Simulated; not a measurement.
The gradient vanishes at this geometry of GeH6Si2.

```xyz
9

Ge     0.2637     1.7953     0.0540
Si     1.6882    -0.1955    -0.0035
Si    -1.6731     0.2981     0.0065
H      1.8192    -0.4505     1.4783
H      3.0717     0.0329    -0.5346
H      1.1471    -1.4492    -0.6247
H     -1.8590     0.1791    -1.4865
H     -2.9372     0.8827     0.5621
H     -1.5205    -1.0926     0.5482
```
Charge 0, spin multiplicity 1.

Problem. Minimum or saddle, according to PBE/def2-TZVP, restricted?

Solution. Minimum. Harmonic wavenumbers (cm⁻¹): 90, 105, 146, 222, 269, 345, 360, 448, 509, 793, 820, 866 (the lowest ones). Another start of this set ends 5.38 kcal/mol lower at this level ([SiH2]1[SiH2][GeH2]1; C2v).
